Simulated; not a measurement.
Reaction (isomerisation): `[NH2][AlH][CH2][SiH3]` → `CN[SiH2][AlH2]`

Gas-phase electronic energies from the program, PBE0-D4/def2-TZVP geometries. CCSD(T)/CBS adds triple-zeta CCSD(T) − MP2 to the extrapolated MP2 energy (def2 sets, frozen cores). Functionals use def2-TZVPP. B3LYP here is the variant with VWN-RPA as its local correlation; programs differ in this. One conformer a species, not always the lowest.

`[NH2][AlH][CH2][SiH3]`:

```xyz
12

N     0.812   -0.387    2.009
Al    0.313   -1.313    0.589
C    -0.821   -0.434   -0.734
Si   -0.227    1.258   -1.234
H     0.576    0.577    2.185
H     1.391   -0.743    2.753
H     0.822   -2.809    0.468
H    -1.830   -0.331   -0.315
H    -0.910   -1.069   -1.622
H    -1.092    1.905   -2.261
H     1.154    1.186   -1.789
H    -0.187    2.161   -0.049
```

`CN[SiH2][AlH2]`:

Cartesian coordinates in Å:
```
C 0.626 -1.359 -1.058
N -0.679 -0.815 -0.747
Si -0.947 0.078 0.713
Al 0.485 2.065 1.086
H 0.554 -2.113 -1.846
H 1.031 -1.862 -0.175
H 1.362 -0.606 -1.376
H -1.181 -0.502 -1.563
H -0.780 -0.862 1.865
H -2.380 0.501 0.686
H 0.416 2.889 2.449
H 1.494 2.587 -0.034
```

| level | ΔE (kJ/mol) | difference from CCSD(T)/CBS |
| --- | --- | --- |
| PBE-D4 | 149.5 | -16.3 |
| r2SCAN-D4 | 166.7 | 0.9 |
| PBE0-D4 | 152.1 | -13.7 |
| B3LYP-D4 | 158.1 | -7.7 |
| ωB97X-V | 156.8 | -9.0 |
| ωB97M-V | 169.8 | 4.0 |
| B2PLYP | 164.7 | -1.1 |
| PBE | 149.0 | -16.8 |
| r2SCAN | 166.6 | 0.8 |
| PBE0 | 151.7 | -14.1 |
| B3LYP | 157.2 | -8.6 |
| HF/def2-TZVPP | 151.6 | -14.2 |
| MP2/def2-TZVPP | 176.7 | 10.9 |
| SCS-MP2/def2-TZVPP | 168.4 | 2.6 |
| CCSD/def2-TZVPP | 162.1 | -3.7 |
| CCSD(T)/def2-TZVPP | 163.7 | -2.1 |
| HF/def2-QZVPP | 152.1 | -13.7 |
| MP2/def2-QZVPP | 178.1 | 12.3 |
| SCS-MP2/def2-QZVPP | 169.9 | 4.1 |
| HF/CBS(def2) | 152.2 | -13.6 |
| MP2/CBS(def2) | 178.9 | 13.1 |
| CCSD/CBS(def2) | 164.3 | -1.5 |
| CCSD(T)/CBS | 165.8 | 0 |

Largest T1 diagnostic among the species: 0.011.

In def2-TZVPP, CCSD(T) changes the Hartree–Fock value by +12.1 kJ/mol (the triples alone add +1.5 kJ/mol) and MP2 changes it by +25.1 kJ/mol.

CCSD(T)/CBS has its own doubt, a few kJ/mol and more with outer-core shells, so smaller differences from it don't rank the levels.

Wall times of runs on species here (12 atoms): PBE-D4/def2-TZVPP single point (2 runs), 2.7 to 3.1 s each; r2SCAN-D4/def2-TZVPP single point (2 runs), 4.2 to 4.8 s each; B97M-V/def2-TZVPP single point, 6 s; wB97M-V/def2-TZVPP single point (2 runs), 10 to 12 s each; PBE0-D4/def2-TZVP relaxation (2 runs), 45 s to 1.9 min each; PBE0-D4/def2-TZVP vibrational analysis, 2.4 min. They ran on 4 threads of Arm Neoverse V1 or virtual AMD Turin. The hosts were shared, and the program was a development build.
